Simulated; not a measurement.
Input (CCSD(T)/def2-SVPD):

Input:
```yaml
crystal:
  periodic: [false, false, false]
  atoms:
    - {symbol: Cs, position_ang: [-0.00000000, -0.00000000, -1.53295589]}
    - {symbol: Ag, position_ang: [0.00000000, 0.00000000, 1.79388456]}
basis:
  gaussian:
    orbitals: def2-SVPD
magnetization: {spin_polarized: true, initial_magnetization: 2}
correlation: {method: ccsd_t, electrons: outside_noble_gas}
```

Output:

```
Functional definition: HF
integrals: 0.05 GiB planned
584 factors; integrals over basis functions are off by at most 5.7e-4 eV
mean field: 0.15 GiB planned
mean field evaluation 1: about -4513.3970 eV, gradient 1.7e1 eV
mean field evaluation 2: about -4513.4641 eV, gradient 1.7e1 eV
mean field evaluation 4: about -4514.8915 eV, gradient 1.0e0 eV
mean field evaluation 8: about -4514.9259 eV, gradient 2.8e-1 eV
mean field evaluation 16: about -4514.9313 eV, gradient 8.9e-5 eV
mean field evaluation 32: about -4513.6162 eV, gradient 1.8e-1 eV
mean field evaluation 64: about -4514.4607 eV, gradient 5.8e-1 eV
mean field evaluation 96: about -4514.8799 eV, gradient 8.5e-1 eV
mean field evaluation 128: about -4514.5377 eV, gradient 3.7e-5 eV
mean field evaluation 160: about -4514.5377 eV, gradient 3.4e-5 eV
mean field evaluation 192: about -4505.9022 eV, gradient 2.4e1 eV
mean field evaluation 224: about -4511.6604 eV, gradient 4.0e-1 eV
mean field evaluation 256: about -4513.6397 eV, gradient 2.0e-2 eV
mean field evaluation 288: about -4513.6184 eV, gradient 1.8e0 eV
mean field evaluation 320: about -4513.6352 eV, gradient 1.2e-1 eV
mean field evaluation 352: about -4508.5311 eV, gradient 3.0e0 eV
mean field evaluation 384: about -4506.1772 eV, gradient 5.0e0 eV
mean field evaluation 416: about -4509.5121 eV, gradient 1.8e0 eV
mean field evaluation 448: about -4514.5356 eV, gradient 6.4e-2 eV
mean field evaluation 480: about -4514.5377 eV, gradient 1.9e-3 eV
mean field evaluation 512: about -4512.9240 eV, gradient 5.1e-1 eV
mean field evaluation 544: about -4510.9737 eV, gradient 7.0e-4 eV
mean field evaluation 576: about -4510.9241 eV, gradient 9.4e-2 eV
mean field evaluation 608: about -4510.9257 eV, gradient 3.1e-4 eV
mean field evaluation 640: about -4512.9691 eV, gradient 3.1e0 eV
mean field evaluation 672: about -4513.0690 eV, gradient 2.7e0 eV
mean field evaluation 704: about -4513.6378 eV, gradient 3.6e-2 eV
mean field evaluation 736: about -4513.6978 eV, gradient 1.4e0 eV
mean field evaluation 768: about -4511.9002 eV, gradient 2.3e0 eV
mean field evaluation 800: about -4512.5408 eV, gradient 5.8e-1 eV
mean field -4514.93127138 eV, -165.9206638930 hartree, gradient 6.1e-6 eV, S^2 2.002773; 18 other end points of the search recorded, 0 dependent functions left out
determinant -4514.93127138 eV, -165.9206638930 hartree, with singles and doubles -4521.16084446 eV, -166.1495964811 hartree
determinant -4514.53771994 eV, -165.9062011442 hartree, with singles and doubles -4520.77643046 eV, -166.1354695271 hartree
determinant -4513.63978865 eV, -165.8732027781 hartree, with singles and doubles -4519.90579413 eV, -166.1034742320 hartree
determinant -4513.63786204 eV, -165.8731319762 hartree, with singles and doubles -4519.85749218 eV, -166.1016991682 hartree
determinant -4513.52749437 eV, -165.8690760395 hartree, with singles and doubles -4519.80092683 eV, -166.0996204301 hartree
determinant -4512.91181353 eV, -165.8464501857 hartree, with no singles and doubles
determinant -4512.86852410 eV, -165.8448593285 hartree, with no singles and doubles
determinant -4511.60295418 eV, -165.7983504918 hartree, with singles and doubles -4517.56729361 eV, -166.0175359231 hartree
determinant -4514.93127138 eV, -165.9206638930 hartree, with singles and doubles -4521.17028667 eV, -166.1499434758 hartree
determinant -4514.53771994 eV, -165.9062011442 hartree, with singles and doubles -4520.78616006 eV, -166.1358270832 hartree
determinant -4513.63978865 eV, -165.8732027781 hartree, with singles and doubles -4519.91742312 eV, -166.1039015896 hartree
determinant -4513.63786204 eV, -165.8731319762 hartree, with singles and doubles -4519.86508129 eV, -166.1019780628 hartree
determinant -4513.52749437 eV, -165.8690760395 hartree, with singles and doubles -4519.81011924 eV, -166.0999582448 hartree
determinant -4514.93127138 eV, -165.9206638930 hartree, with singles and doubles -4521.17073118 eV, -166.1499598113 hartree
determinant -4514.53771994 eV, -165.9062011442 hartree, with singles and doubles -4520.78726507 eV, -166.1358676918 hartree
8 core orbitals not correlated
reference -4514.93127138 eV, -165.9206638930 hartree; 7, 5 occupied and 46, 48 virtual orbitals, 584 factors
second order -6.43041467 eV of doubles, -0.00000000 eV of singles
coupled cluster: 0.17 GiB planned
cycle   1  -6.23945714 eV  change    2.7e-6 eV  update   4.3e-6
perturbative correction -0.15576755 eV, -0.0057243520 hartree
Total energy: -4521.32649608 eV, -166.1556840656 hartree
```
